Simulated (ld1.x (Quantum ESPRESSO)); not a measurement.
## Building the PAW potential for Er (Z = 68) (PBE, fully relativistic).

The input file (ld1.x (Quantum ESPRESSO) 7.5):

```
&input
   title='Er', zed=68., rel=2, dft='PBE', iswitch=3,
   config='[Xe] 4f12 5d0 6s1 6p0', rel_dist='average',
   nld=7, rlderiv=3.25, eminld=-6.0, emaxld=5.0, deld=0.02
 /
 &inputp
   pseudotype=3, lpaw=.true., tm=.true., lloc=-2, rcloc=0.55,
   nlcc=.true., rcore=0.75,
   which_augfun='PSQ', rmatch_augfun=0.45,
   file_pseudopw='Er.UPF', file_wfcaegen='ae.wfc', file_wfcncgen='nc.wfc', file_beta='beta', file_chi='chi', file_wfcusgen='us.wfc'
 /
8
5S  1  0   2.00   0.00  1.60  2.10  0.0
6S  2  0   1.00   0.00  1.60  2.10  0.0
5P  2  1   6.00   0.00  2.40  3.00  0.0
6P  3  1   0.00   0.00  2.40  3.00  0.0
5D  3  2   0.00   0.00  0.65  0.75  0.0
5D  3  2   0.00   0.25  0.65  0.75  0.0
4F  4  3  12.00   0.00  0.75  0.90  0.0
4F  4  3   0.00  -0.35  0.75  0.90  0.0
 &test
   configts(1)='4f12 5s2 5p6 5d0 6s1 6p0'
 /
```

Command:

```bash
ld1.x < Er.in > Er.out
```

The program printed (shortened: banner, matrices, multipoles, cross overlaps and the repeated all-electron block are left out):

```
[... start of the log left out ...]
     Speed at rcutus      0.212 a.u.,  v/c =  0.001545,  (v/c)^2 = -0.00000239

     Wfc 6P LC norm =  0.99997752 SC norm =  0.00002221 missing  0.00000027
     Speed at rcutus      0.398 a.u.,  v/c =  0.002905,  (v/c)^2 =  0.00000844

     Wfc 6P LC norm =  0.99997952 SC norm =  0.00001745 missing  0.00000303
     Speed at rcutus      0.357 a.u.,  v/c =  0.002607,  (v/c)^2 =  0.00000680

     Wfc 5D LC norm =  0.99993687 SC norm =  0.00006310 missing  0.00000003
     Speed at rcutus      0.126 a.u.,  v/c =  0.000918,  (v/c)^2 =  0.00000084

     Wfc 5D LC norm =  0.99994141 SC norm =  0.00005558 missing  0.00000301
     Speed at rcutus      0.040 a.u.,  v/c =  0.000294,  (v/c)^2 =  0.00000009

     Wfc 4F LC norm =  0.99936158 SC norm =  0.00063842 missing  0.00000000
     Speed at rcutus      3.072 a.u.,  v/c =  0.022414,  (v/c)^2 =  0.00050241

     Wfc 4F LC norm =  0.99937953 SC norm =  0.00062039 missing  0.00000008
     Speed at rcutus      3.090 a.u.,  v/c =  0.022549,  (v/c)^2 =  0.00050845
      Wfc-us  5S rcutus= 2.076  Estimated cut-off energy=    12.85 Ry
      Wfc-us  6S rcutus= 2.076  Estimated cut-off energy=    26.06 Ry
      Wfc-us  5P rcutus= 3.021  Estimated cut-off energy=     9.82 Ry
      Wfc-us  5P rcutus= 3.021  Estimated cut-off energy=     9.67 Ry
      Wfc-us  6P rcutus= 3.021  Estimated cut-off energy=     7.63 Ry
      Wfc-us  6P rcutus= 3.021  Estimated cut-off energy=    18.27 Ry
      Wfc-us  5D rcutus= 0.745  Estimated cut-off energy=   316.20 Ry
      Wfc-us  5D rcutus= 0.745  Estimated cut-off energy=   304.20 Ry
      Wfc-us  5D rcutus= 0.745  Estimated cut-off energy=   323.09 Ry
      l=   2 integral=    0.000007430 r(ikk)     0.844080251

 %%%%%%%%%%%%%%%%%%%%%%%%%%%%%%%%%%%%%%%%%%%%%%%%%%%%%%%%%%%%%%%%%%%%%%%%%%%%%%
     Error in routine compute_chi (1):
     chi too large beyond r_c
 %%%%%%%%%%%%%%%%%%%%%%%%%%%%%%%%%%%%%%%%%%%%%%%%%%%%%%%%%%%%%%%%%%%%%%%%%%%%%%

     stopping ...
```

The run stopped because the function χ = (ε − T − V_loc)φ does not vanish beyond the cutoff radius.

The run took about 0.24 s on one core of a shared server CPU.
